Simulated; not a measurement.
Relaxation path of FeCl2 (intended: SMILES [Cl][Fe][Cl]) (positions of Fe1 and Cl3 exchanged). Method: CAM-B3LYP/def2-TZVP, unrestricted as run.

```xyz
3

Fe    -1.5149    -0.1057     0.9565
Cl     1.0797     0.4544    -1.3597
Cl     0.4352    -0.3487     0.4032
```
Charge 0, spin multiplicity 5.

Energy above the end point at the optimiser's evaluations (trial steps that it rejected included):

(evaluation, kcal/mol): (1, 132.09); (2, 110.97); (4, 100.63); (5, 98.46); (7, 85.58); (8, 63.11); (10, 22.71); (11, 14.12); (13, 3.33); (14, 0.69); (16, 0.00); (17, 0.00)

Distances along the way (Å):

```tsv
evaluation	Fe1–Cl2	Fe1–Cl3
1	3.52	2.04
4	3.96	2.20
7	2.95	2.17
10	2.14	2.13
13	2.14	2.19
17	2.14	2.14
```

Outcome: the intended bonds are there; minimum (D∞h). The multiplicity was held at 5; other spin states were not compared, and one may lie lower. <S²> = 6.01.
